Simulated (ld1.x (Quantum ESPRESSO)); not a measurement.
PBEsol ultrasoft dataset for Tb, scalar-relativistic all-electron reference.

- Element: terbium (Tb)
- Generator: ld1.x (Quantum ESPRESSO) 7.5
- Type: ultrasoft
- Functional: PBEsol
- Relativity: scalar-relativistic
- Frozen core: [Kr]
- Valence charge: 29
- Reference configuration: 4d10 4f9 5s2 5p6 5d0 6s2 6p0
- Partial waves: 5s (bound): rcut 1.70, rcutus 2.20 bohr; 6s (bound): rcut 1.70, rcutus 2.20 bohr; 5p (bound): rcut 2.70, rcutus 3.10 bohr; 6p (bound, empty): rcut 2.70, rcutus 3.10 bohr; 4d (bound): rcut 0.90, rcutus 1.25 bohr; 5d (bound, empty): rcut 0.90, rcutus 1.25 bohr; 4f (bound): rcut 0.70, rcutus 0.75 bohr; 4f channel at 0.7 Ry: rcut 0.70, rcutus 0.75 bohr
- Local potential: all-electron potential smoothed inside 2.15 bohr (lloc = -1)
- Core correction: none
- Augmentation charge: PSQ, radius 0.65 bohr

All-electron outer shells of the reference configuration (PBEsol, scalar-relativistic, ld1.x):

```csv
shell,level (eV),outermost node (bohr),outermost maximum (bohr)
4s,-377.19,0.28,0.50
4p,-280.06,0.28,0.53
4d,-146.80,0.26,0.55
5s,-47.52,0.64,1.18
5p,-24.85,0.69,1.35
6s,-3.72,1.60,3.49
4f,-3.07,–,0.56
5d,-1.32,0.78,2.12
6p,-1.15,1.96,4.83
```

Does the generator finish with these settings?

Yes, a potential is produced and its reference levels are reproduced.

Is the overlap operator S = 1 + Σ q|β⟩⟨β| positive definite (Bessel basis up to 400 Ry)?

No: its lowest eigenvalue is -0.881, in the p channel, so the generalised eigenproblem breaks down once the basis is large enough.

Its largest configuration-test error is -15 meV (4d10 4f9 5s2 5p6 5d0 6s0 6p0). Test run stopped at test 3 of 7 (negative rho).

The ghost test of this file was not conclusive. Its overlap operator is not positive definite in a basis up to 400 Ry (lowest eigenvalue p -0.88), so the file is unfit for use: the generalised eigenproblem breaks down once the basis is large enough, and its test numbers describe a broken file.

Timing: the run behind this needed 4.3 s of wall time on one thread (processor not recorded).
